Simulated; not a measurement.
Neutral thorium, 90 electrons, occupied as [Rn] 6d2 7p2 (not the ground configuration). Calculated with a radial shooting solver on a logarithmic mesh with Libxc functionals: scalar-relativistic Kohn-Sham, r2SCAN, spin-polarised, spherical densities, finite nucleus; open shells are filled with parallel spins first (spin-orbit coupling, left out, can overturn this in heavy ions); meta-GGA in the generalised Kohn-Sham scheme; Fermi nuclear charge, rms radius 5.7848 fm.

Unscreened Slater integrals over Kohn-Sham orbitals (hartree). They are taken over the spin-up orbitals.

integral       value
F0(7p,7p)    0.16961
F2(7p,7p)   0.093548
F0(7p,6d)    0.20175
F2(7p,6d)   0.077421
G1(7p,6d)   0.049617
G3(7p,6d)   0.036405
F0(7p,6p)    0.21327
F2(7p,6p)   0.048986
G0(7p,6p)  0.0080788
G2(7p,6p)   0.011163
F0(7p,6s)    0.21645
G1(7p,6s)   0.014279
F0(6d,6d)    0.30254
F2(6d,6d)    0.15719
F4(6d,6d)    0.10377
F0(6d,6p)    0.35936
F2(6d,6p)    0.16515
G1(6d,6p)    0.17450
G3(6d,6p)    0.10948
F0(6d,6s)    0.37343
G2(6d,6s)   0.085662
F0(6p,6p)    0.47848
F2(6p,6p)    0.26211
F0(6p,6s)    0.51996
G1(6p,6s)    0.32796
F0(6s,6s)    0.58023

Derived for the open shells (J is the average intra-shell exchange parameter used in DFT+U). 6d: Racah B = F2/49 - 5 F4/441 = 0.002031 hartree, C = 35 F4/441 = 0.008236 hartree, C/B = 4.05, F4/F2 = 0.660, J = (F2 + F4)/14 = 0.01864 hartree. 7p: J = F2/5 = 0.01871 hartree.

Run time: the run behind this took 0.34 s of wall time on one thread (processor not recorded).
